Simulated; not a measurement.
Gas-phase electronic energies from the program, PBE0-D4/def2-TZVP geometries. CCSD(T)/CBS adds triple-zeta CCSD(T) − MP2 to the extrapolated MP2 energy (def2 sets, frozen cores). Functionals use def2-TZVPP. For Ga outer-core shells are correlated without core-valence functions, which leaves a few kJ/mol of doubt a bond. Scalar relativity is left out up to krypton. Each species was taken in one conformer, which may not be the lowest. Close contacts that the SMILES don't draw, and that count in the energies: Ga···F 2.23 Å in `FC(F)[O][GaH2]`.

`FC(F)[O][GaH2]` + `FCS` → `FC[S][GaH2]` + `OC(F)F`  (ligand exchange at a Ga–O bond)

Task: Is it downhill or uphill in electronic energy at CCSD(T)/CBS, and by how much? (An estimate is asked.)

Result: Computed: Downhill: ΔE = -25.1 kJ/mol.

Task: What do these levels give: PBE-D4, BHLYP-D4, PBE, CCSD/def2-SVP, MP2/def2-TZVPP, MP2/CBS(def2)? (Estimate.)

Result: the program gave: PBE-D4 -27.7, BHLYP-D4 -26.4, PBE -26.9, CCSD/def2-SVP -16.9, MP2/def2-TZVPP -20.2, MP2/CBS(def2) -26.3 kJ/mol.

Largest T1 diagnostic among the species: 0.014.

From BLYP to BHLYP (50 % exact exchange), in def2-TZVPP and without D4, ΔE moves by −5.1 kJ/mol. In def2-TZVPP, CCSD(T) changes the Hartree–Fock value by +6.5 kJ/mol (the triples alone add +1.4 kJ/mol) and MP2 changes it by +5.2 kJ/mol. At CCSD(T), def2-SVP lies +9.2 kJ/mol from the extrapolated value and def2-TZVPP +6.2 kJ/mol.

Wall-clock times of runs on species here (6 to 8 atoms): PBE-D4/def2-TZVPP single point (4 runs), 1.4 to 1.6 s each; PBE0-D4/def2-TZVPP single point (4 runs), 1.4 to 1.9 s each; PBE0-D4/def2-TZVP relaxation (4 runs), 12 to 54 s each; PBE0-D4/def2-TZVP vibrational analysis (4 runs), 38 to 91 s each. They ran on 2 to 4 threads of Arm Neoverse V1 or Arm Neoverse V2 (where recorded). Some hosts were shared, so the times are rough. The program was a development build.
